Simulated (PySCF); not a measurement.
Bonds: In1-C2 2.169 Å, In1-C6 2.167 Å, In1-P10 2.523 Å. C2 carries H3, H4, H5; C6 carries H7, H8, H9; P10 carries H11, H12.

Theoretical values (PySCF 2.14.0 with density-fitted response routines): KT2/pcSseg-1 (def2-TZVP on In) with gauge-including orbitals, geometry: PBE0-D3(BJ)/def2-SVP. One computed conformer, no solvent, rapidly exchanging positions averaged, scalar relativity only through the core potential.

Shifts are taken against calculated references (same method and geometry level): TMS for $^{13}$C (σ = 183.22 ppm) and $^{1}$H (σ = 31.18 ppm); H3PO4 for $^{31}$P (σ = 325.43 ppm).

```csv
atoms,nucleus,count,δ (ppm)
C2/C6,$^{13}$C,2,?
H3/H4/H5/H7/H8/H9,$^{1}$H,6,?
P10,$^{31}$P,1,-248.4
H11/H12,$^{1}$H,2,1.64
```

Complete the table.

Results:


- C2/C6: 4.0 ppm, carbon bonded to In, 3 H
- H3/H4/H5/H7/H8/H9: 0.48 ppm, hydrogen on a carbon bonded to In

In is described by an effective core potential, so it has no shielding of its own here; spin–orbit effects on the atoms bonded to it, which can be large, are absent, and the values of these neighbours are rough. Shifts are as computed, not scaled to solution data. Of 1211 compounds with measured shifts, 218 miss one by over three times the rms of a fit or turn the order of signals round; such compounds aren't used in these exercises. Experimental scales use liquid or dissolved standards, which lie at an offset from isolated H3PO4.

Cost: the KT2/pcSseg-1 In:def2-TZVP NMR shielding run behind this (12 atoms in its input) took 19 s on one thread (processor not recorded).
